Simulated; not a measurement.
A nudged elastic band was laid between two geometries of CH6BNSi (10 atoms, charge 0, multiplicity 1).

All numbers below come from UKS B3LYP-D4/cc-pVDZ.

- movable images: 5
- climbing image: yes
- spring: 5.0 eV/Å²
- optimiser: quadratic models (default)
- start path: through a guess of the saddle point
- force threshold: 0.05 eV/Å
- iteration limit: 60
- end points: relaxed

Initial state:

```xyz
10
Properties=species:S:1:pos:R:3
Si 0.306 1.490 0.418
N -0.178 -0.178 0.184
B -0.783 -1.382 0.406
C 0.101 -1.238 -0.861
H -0.136 2.307 -0.754
H -0.329 1.995 1.672
H 1.796 1.568 0.523
H -1.498 -1.958 1.163
H -0.331 -1.048 -1.853
H 1.136 -1.608 -0.894
```

Final state:

```xyz
10
Properties=species:S:1:pos:R:3
Si 0.991 1.412 0.635
N -0.212 0.523 -0.510
B -0.190 -0.620 0.569
C 0.267 -0.831 -0.917
H -1.120 0.843 -0.837
H -0.158 2.061 1.431
H 0.780 -0.286 1.349
H -1.184 -0.984 1.128
H -0.408 -1.335 -1.614
H 1.317 -0.835 -1.230
```

Task: Which bonds break or form, and what moves?

Result: Bonds broken: Si1–H5. Bonds formed: N2–H5, B3–H7.

Task: What energy profile does the band end with?

Result: The run converged. The highest image is number 3 of 0 to 6, 318.1 kJ/mol above the first end and 246.2 kJ/mol above the last; the last end lies 71.9 kJ/mol above the first. Neighbouring images differ by up to 2.4 eV, so the band resolves the path poorly. A vibrational analysis at the climbing image gives one clearly imaginary mode, 1403i cm⁻¹: a first-order saddle point. The orbitals stay closed-shell, which can raise the energy where a bond breaks towards radicals; this wasn't checked here.

```tsv
image	path coordinate (Å)	energy (kJ/mol)	Si1–H5 (Å)	N2–H5 (Å)	B3–H7 (Å)
0	0.00	0.0	1.50	2.66	3.92
1	0.98	10.0	1.49	2.65	3.46
2	1.96	83.3	1.46	2.30	2.93
3	2.94	318.1	1.57	1.41	2.67
4	3.74	202.2	2.26	1.01	2.53
5	4.53	128.3	2.58	1.01	1.75
6	5.33	71.9	2.64	1.02	1.29
```

Task: What is the geometry of the highest image?

Result: 
```xyz
10
Properties=species:S:1:pos:R:3
Si 0.466 1.485 0.580
N -0.759 0.172 -0.540
B -0.593 -0.872 0.395
C 0.120 -1.011 -0.964
H -0.254 1.457 -0.818
H -0.389 1.732 1.786
H 1.581 0.558 0.971
H -0.971 -1.194 1.475
H -0.316 -1.559 -1.807
H 1.197 -0.820 -1.076
```

Run time: 3.1 min on 2 threads of Intel(R) Xeon(R) Platinum 8488C (Sapphire Rapids) (shared host), peak memory 0.27 GiB.
